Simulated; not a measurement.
All-electron atom: Am+ in [Rn] 5f7 7s1 (the NIST ground configuration).

All-electron calculation, Dirac Kohn-Sham, OLYP, spin-unpolarised, spherical densities, finite nucleus; open shells fill j = l - 1/2 first; Fermi nuclear charge, rms radius 5.9048 fm. Program: a radial shooting solver on a logarithmic mesh with Libxc functionals.

Energy parts (eV):
total: -830100.12
kinetic: 1033174.18
electron-nucleus: -2157248.83
Hartree: 308070.61
exchange-correlation: -14096.08

Orbitals (lengths in bohr, moments of r in powers of bohr; r(max) is where P^2 peaks; r(90%) holds 90 % of the orbital's charge):
| orbital | occ. | eigenvalue (eV) | <1/r> | r(90%) | r(max) |
|---|---|---|---|---|---|
| 1s1/2 | 2 | -125071.5 | 129.8 | 0.0242 | 0.007665 |
| 2s1/2 | 2 | -23662.02 | 33.06 | 0.0853 | 0.04623 |
| 2p1/2 | 2 | -22872.03 | 33.07 | 0.0737 | 0.03266 |
| 2p3/2 | 4 | -18379.15 | 23.65 | 0.0878 | 0.04199 |
| 3s1/2 | 2 | -6039.892 | 11.99 | 0.207 | 0.1307 |
| 3p1/2 | 2 | -5673.463 | 11.91 | 0.199 | 0.1206 |
| 3p3/2 | 4 | -4629.243 | 9.418 | 0.225 | 0.1391 |
| 3d3/2 | 4 | -4045.038 | 9.324 | 0.201 | 0.1066 |
| 3d5/2 | 6 | -3836.752 | 8.837 | 0.209 | 0.1115 |
| 4s1/2 | 2 | -1570.925 | 5.148 | 0.435 | 0.2903 |
| 4p1/2 | 2 | -1402.873 | 5.043 | 0.437 | 0.2857 |
| 4p3/2 | 4 | -1125.930 | 4.185 | 0.489 | 0.3212 |
| 4d3/2 | 4 | -857.5104 | 4.010 | 0.494 | 0.3083 |
| 4d5/2 | 6 | -807.0386 | 3.838 | 0.510 | 0.3183 |
| 4f5/2 | 6 | -453.3348 | 3.585 | 0.511 | 0.2684 |
| 4f7/2 | 8 | -439.8000 | 3.521 | 0.519 | 0.2728 |
| 5s1/2 | 2 | -356.7161 | 2.309 | 0.884 | 0.5977 |
| 5p1/2 | 2 | -289.5796 | 2.198 | 0.923 | 0.6126 |
| 5p3/2 | 4 | -221.3989 | 1.875 | 1.04 | 0.6851 |
| 5d3/2 | 4 | -122.6815 | 1.654 | 1.18 | 0.7340 |
| 5d5/2 | 6 | -112.5274 | 1.587 | 1.22 | 0.7575 |
| 5f5/2 | 6 | -9.0742 | 1.030 | 2.16 | 0.9483 |
| 5f7/2 | 1 | -7.9104 | 0.9955 | 2.27 | 0.9684 |
| 6s1/2 | 2 | -56.5403 | 0.9620 | 1.98 | 1.269 |
| 6p1/2 | 2 | -37.1016 | 0.8498 | 2.24 | 1.383 |
| 6p3/2 | 4 | -26.4643 | 0.7114 | 2.63 | 1.589 |
| 6d3/2 | 0 | -6.7116 | 0.4328 | 4.73 | 2.230 |
| 6d5/2 | 0 | -6.1501 | 0.4037 | 5.10 | 2.364 |
| 7s1/2 | 1 | -8.5959 | 0.3300 | 5.58 | 3.281 |
| 7p1/2 | 0 | -5.5638 | 0.2537 | 7.20 | 4.121 |
| 7p3/2 | 0 | -4.7811 | 0.2183 | 8.12 | 4.886 |

The highest occupied level is 5f7/2 at -7.910 eV. For comparison, the ionisation energy in NIST's Atomic Spectra Database is 11.7 eV (semi-empirical). In exact Kohn-Sham theory the highest level is minus the ionisation energy, but local and semilocal functionals leave it too shallow, through self-interaction and a potential that decays too fast; potentials with the right tail come closer. The electron density at the nucleus is 7.887e+06 e/bohr^3.

Run on one thread of a shared host, so times are rough (Arm Neoverse V2): 0.22 s of CPU time, 0.22 s wall, 16 iterations on 2398 mesh points.

Beside tabulated values, note that spin-unpolarised runs miss the spin-polarisation part of the exchange energy of open shells.
